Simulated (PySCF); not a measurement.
# Ions at one geometry of [Pb(mal)]+

PySCF 2.14.0, RKS PBE0, Pb def2-SVP with ECP60, O def2-SVP, C def2-SVP, H def2-SVP; non-relativistic Hamiltonian with scalar-relativistic core potentials where named; density fitting; no spin-orbit coupling; singlets restricted, open shells unrestricted. The geometry is relaxed for charge +1, singlet, vacuum:

```xyz
9

Pb    0.0000    0.0000   -0.4366
O     1.4475    0.0000    1.2267
O    -1.4475    0.0000    1.2267
C     1.2373    0.0000    2.4869
C    -1.2373    0.0000    2.4869
C     0.0000    0.0000    3.1336
H     2.1499    0.0000    3.1068
H    -2.1499    0.0000    3.1068
H     0.0000    0.0000    4.2245
```

Energies count from the relaxed state; an electron taken off or put on is at rest in vacuum. Charges and spins are Mulliken's.

```csv
state,energy (eV),spin squared,charge on Pb1 (e),spin on Pb1 (e),dipole about the centre of mass (D)
"charge +1, singlet, vacuum",0.00,0.00,1.20,0.00,1.70
"charge 0, doublet, vacuum",-5.84,0.75,0.43,0.97,1.31
```

Question: What does the state charge +2, doublet, vacuum give?

Answer: energy (eV) 13.98, spin squared 0.77, charge on Pb1 (e) 1.44, spin on Pb1 (e) 0.01, dipole about the centre of mass (D) 9.38.

With an electron taken off (doublet) the charges change, summed by element, by Pb +0.25 e, O +0.21 e, C +0.29 e, H +0.26 e. The vertical ionisation energy is 13.98 eV, against −ε(HOMO) = 12.01 eV of the relaxed state. The level lies 2.0 eV too high, as is usual for semilocal functionals and global hybrids, which keep a self-interaction error.

With an electron put on (doublet) the charges change, summed by element, by Pb -0.77 e, O +0.01 e, C -0.06 e, H -0.19 e. The vertical electron affinity is 5.84 eV, against −ε(LUMO) = 7.71 eV of the relaxed state.

Open shells may have lower solutions than those found.

Time and hardware: 4 timed runs behind this (inputs of 9 atoms) took 3.1 to 23 s of wall time each, on 2 threads of Intel Xeon 6975P-C (Granite Rapids). The hosts were shared with other jobs.
